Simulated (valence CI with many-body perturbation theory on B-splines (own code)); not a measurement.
## Bh XLIII in three bases

Computed by valence CI with perturbative core correlation (CI+MBPT): five valence electrons over a frozen Dirac-Fock core [Kr] 4d10 4f14, a basis of 9 s, 9 p, 8 d, 6 f, 3 g, 1 h functions for each j, with the one-electron correlation potential Σ1, the two-electron term Σ2, the three-electron term Σ3, Breit, model QED; selected CI, second order for the rest, scaled by the run's own slope (own B-spline code, finite nucleus).

No measured spectrum was set against this ion. As an estimate, large intervals hold to a few tenths of a per cent, small ones and those within an open d or f shell to about a per cent. The list stops below the first excitations out of the core. The start configuration was taken from a lighter ion of the sequence.

The reference run has the lowest level (5s^2 5p1/2^2 5p3/2) J=3/2 and an ionisation energy of 1645.48 eV. Its largest variational space holds 19998 state functions.

Levels are named by their leading jj configuration (3d3/2^4 stands for four electrons in 3d with j = 3/2), which in mixed levels can hold well under half, so a name can repeat and another be missing.

Changed runs:
A. basis 6 s, 6 p, 5 d, 3 f, 1 g
B. basis 5 s, 5 p, 4 d, 2 f

Excitation energies of the reference run in cm⁻¹, and shifts in cm⁻¹:

| Level | Reference | A | B |
| --- | --- | --- | --- |
| (5s^2 5p1/2^2 5d3/2) J=3/2 | 1234180 | +81 | +571 |
| (5s^2 5p1/2 5p3/2^2) J=3/2 | 1535690 | -242 | -566 |
| (5s^2 5p1/2^2 5d5/2) J=5/2 | 1551880 | +118 | +796 |
| (5s^2 5p1/2 5p3/2^2) J=5/2 | 1569070 | -114 | -91 |
| (5s^2 5p1/2 5p3/2^2) J=1/2 | 1614630 | -28 | +200 |
| (5s 5p1/2^2 5p3/2^2) J=5/2 | 2351050 | -240 | -392 |
| (5s 5p1/2^2 5p3/2^2) J=1/2 | 2449280 | -58 | +203 |
| (5s 5p1/2^2 5p3/2^2) J=3/2 | 2456600 | -75 | +87 |
| Ionisation energy (eV) | 1645.48 | -0.06 | -0.18 |

Run times: 3 timed runs behind this took 68 s to 1.7 min of wall time each, on one thread of Arm Neoverse V1. The hosts were shared with other jobs.
